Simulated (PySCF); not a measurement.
Cards and structures have been mixed up. Pair them.

Structures:
1. `C=C[Se]CC` (C4H8Se)
2. `FCc1ccc(Cl)o1` (C5H4ClFO)
3. `NBP` (BH5NP)
4. `[NH2][GeH2][SH]` (GeH5NS)
5. `BN(B)c1ccccc1` (C6H9B2N)

Card P (geometry PBE0-D3(BJ)/def2-SVP):
* Rotational constants A, B, C: 12.437, 3.114, 2.653 GHz
* Static isotropic polarisability (PBE0/def2-SVPD): 63.4 au
* Isotropic shieldings of nuclei other than C and H, by class (GIAO B97-2/pcSseg-2): 228 (1 N), 657 (1 S), 1365 (1 Ge) ppm
* Lowest singlet excitation (TDDFT PBE0/def2-SVPD): 5.77 eV (215 nm, f = 0.007)
* Vertical ionisation energy (ΔSCF PBE0/def2-SVPD): 9.27 eV

Card Q (geometry PBE0-D3(BJ)/def2-SVP):
- Rotational constants A, B, C: 36.530, 4.784, 4.387 GHz
- Static isotropic polarisability (PBE0/def2-SVPD): 52.8 au
- Isotropic shieldings of nuclei other than C and H, by class (GIAO PBE0/pcSseg-1): 55 (1 B), 128 (1 N), 565 (1 P) ppm
- Vertical ionisation energy (ΔSCF PBE0/def2-SVPD): 9.19 eV
- HOMO energy (PBE0/def2-SVPD): -6.95 eV
- Dipole moment (PBE0/def2-SVPD): 2.20 D

Card R (geometry PBE0-D3(BJ)/def2-SVP):
- Rotational constants A, B, C: 3.548, 2.991, 1.784 GHz
- Static isotropic polarisability (CAM-B3LYP/def2-SVPD): 78.7 au
- Strongest line among the 6 lowest singlet transitions (TDDFT CAM-B3LYP/def2-SVPD): S2 at 5.48 eV (226 nm, f = 0.205)
- Lowest singlet excitation (TDDFT CAM-B3LYP/def2-SVPD): 4.85 eV (256 nm, f = 0.001)
- Dipole moment (CAM-B3LYP/def2-SVPD): 1.24 D

Card S (geometry PBE0-D3(BJ)/def2-SVP):
- Rotational constants A, B, C: 3.724, 1.225, 1.011 GHz
- Static isotropic polarisability (wB97X-D/def2-SVPD): 104.0 au
- Strongest line among the 10 lowest singlet transitions (TDDFT wB97X-D/def2-SVPD): S7 at 6.86 eV (181 nm, f = 0.564)
- HOMO energy (wB97X-D/def2-SVPD): -8.93 eV
- Vertical ionisation energy (ΔSCF wB97X-D/def2-SVPD): 8.97 eV
- Point group: C2

Card T (geometry PBE0-D3(BJ)/def2-SVP):
* Rotational constants A, B, C: 4.137, 0.949, 0.809 GHz
* Static isotropic polarisability (CAM-B3LYP/def2-SVPD): 75.9 au
* Point group: C1
* HOMO energy (CAM-B3LYP/def2-SVPD): -8.16 eV
* Strongest line among the 6 lowest singlet transitions (TDDFT CAM-B3LYP/def2-SVPD): S1 at 5.77 eV (215 nm, f = 0.315)

All species are isolated and taken at one optimised geometry, non-relativistic unless stated. Electronic properties by PySCF. NMR classes are plain means over equivalent atoms (diastereotopic ones count apart unless rotation or inversion swaps them), as if these changed places fast.

Problem. Which card belongs to which structure?

Solution. P = 4, Q = 3, R = 1, S = 5, T = 2. What ties each card to its structure:
- 1 (card R), C4H8Se, monoisotopic mass 136.0 u, 5 heavy atoms: an asymmetric top with C = 1.784 GHz; polarisability 78.7 au for 66 electrons; dipole 1.24 D.
- 2 (card T), C5H4ClFO, monoisotopic mass 134.0 u, 8 heavy atoms: an asymmetric top with C = 0.809 GHz, the lowest such constant on the cards; polarisability 75.9 au for 68 electrons.
- 3 (card Q), BH5NP, monoisotopic mass 61.0 u, 3 heavy atoms: an asymmetric top with C = 4.387 GHz, the highest such constant on the cards; polarisability 52.8 au for 32 electrons; dipole 2.20 D.
- 4 (card P), GeH5NS, monoisotopic mass 124.9 u, 3 heavy atoms: an asymmetric top with C = 2.653 GHz; polarisability 63.4 au for 60 electrons.
- 5 (card S), C6H9B2N, monoisotopic mass 117.1 u, 9 heavy atoms: point group C2; an asymmetric top with C = 1.011 GHz; polarisability 104.0 au for 62 electrons.

Wall-clock times: PBE0/pcSseg-1 NMR shielding (8 atoms), 3.6 s; TDDFT PBE0/def2-SVPD (2 runs, 8 atoms), 8.3 to 51 s each; B97-2/pcSseg-2 NMR shielding (8 atoms), 31 s; PBE0-D3(BJ)/def2-SVP geometry optimisation (5 runs, 8 to 18 atoms), 6.7 s to 2.1 min each; TDDFT CAM-B3LYP/def2-SVPD (2 runs, 12 to 13 atoms), 43 to 71 s each; TDDFT wB97X-D/def2-SVPD (18 atoms), 2.6 min. They ran on one thread of Arm Neoverse N1 or Arm Neoverse V1 (where recorded). The times give a sense of scale, and aren't a controlled comparison. Some hosts were shared, so the times are rough.
